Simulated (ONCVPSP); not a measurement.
## What the settings do to the ONCV potential of uranium (U)

Base potential:

ONCVPSP 4.0.1 input, shortened (lines: element, Z, core and valence counts, functional; n l f; lmax; l rc ep ncon nbas qcut; lloc lpopt rc5 dvloc0; l nproj debl; icmod fcfact rcfact), PBE, scalar-relativistic:

```
  U 92.00   13    6        4      upf
    1    0    2.00
    2    0    2.00
    2    1    6.00
    3    0    2.00
    3    1    6.00
    3    2   10.00
    4    0    2.00
    4    1    6.00
    4    2   10.00
    4    3   14.00
    5    0    2.00
    5    1    6.00
    5    2   10.00
    5    3    3.00
    6    0    2.00
    6    1    6.00
    6    2    1.00
    7    0    1.75
    7    1    0.25
    3
    0    2.70    0.00    4    8    4.30
    1    3.40    0.00    4    9    4.00
    2    3.10    0.00    5    9    3.20
    3    1.60    0.00    3    7   10.50
    4    5    1.40    0.00
    0    3    3.40
    1    2    1.90
    2    2    3.70
    3    2    2.30
    0    0.00    0.00
```

All-electron outer shells of the reference configuration (PBE, scalar-relativistic, ld1.x):

```tsv
shell	level (eV)	outermost node (bohr)	outermost maximum (bohr)
5p	-207.58	0.41	0.71
5d	-99.34	0.43	0.80
6s	-48.23	0.78	1.35
6p	-23.60	0.89	1.61
7s	-4.46	1.75	3.46
5f	-3.70	0.44	1.05
6d	-2.61	1.07	2.41
7p	-1.33	2.21	4.97
```

Cutoffs, loose and tight: the cutoffs (Ha) at which the residual kinetic energy of the hardest occupied pseudo-wave falls to 1 and 0.1 mHa per electron. They do not see the model core or the augmentation charge, which bear on the density cutoff. Test errors are all-electron minus pseudo excitation energies from the reference, over the configurations 5f3 6s2 6p6 6d1 7s2 7p0; 5f3 6s2 6p6 6d1 7s1 7p0; 5f3 6s2 6p6 6d1 7s0 7p0; 5f3 6s2 6p6 6d1 7s0 7p1. A dash means not determined; rows that change the core or the reference have their own tests.

| change | outcome | cutoff, loose | cutoff, tight | bound ghosts | GHOST(+) flags above zero | largest test error (meV) |
| --- | --- | --- | --- | --- | --- | --- |
| base | generated | 41 Ha | 46 Ha | none | s, p, d | -9.1 |
| d: debl 0.15 | generated | 41 Ha | 46 Ha | none | s, p, d | -9.3 |
| d: debl 0.25 | generated | 41 Ha | 46 Ha | none | s, p, d | -9.3 |
| d: debl 0.4 | generated | 41 Ha | 46 Ha | none | s, p, d | -9.3 |
| d: debl 0.55 | generated | 41 Ha | 46 Ha | none | s, p | -9.3 |
| d: debl 0.9 | generated | 41 Ha | 46 Ha | none | s, p, d | -9.3 |
| d: debl 1.45 | generated | 41 Ha | 46 Ha | none | s, p, d | -9.3 |
| d: debl 2.1 | generated | 41 Ha | 46 Ha | none | s, p | -9.2 |
| d: debl 3.2 | generated | 41 Ha | 46 Ha | none | s, p, d | -9.1 |
| d: debl 4.5 | generated | 41 Ha | 46 Ha | none | s, p, d | -9.0 |

Reading the sweep of the debl of the d channel (base included, trends over the rows without a ghost): The loose cutoff stays near 41 Ha. The median size of the test errors (rows with all tests solved) stays near 4.1 meV.

Timing: 10 timed runs behind this took 6.3 to 6.5 s of wall time each (median 6.3 s), on one thread (processor not recorded).
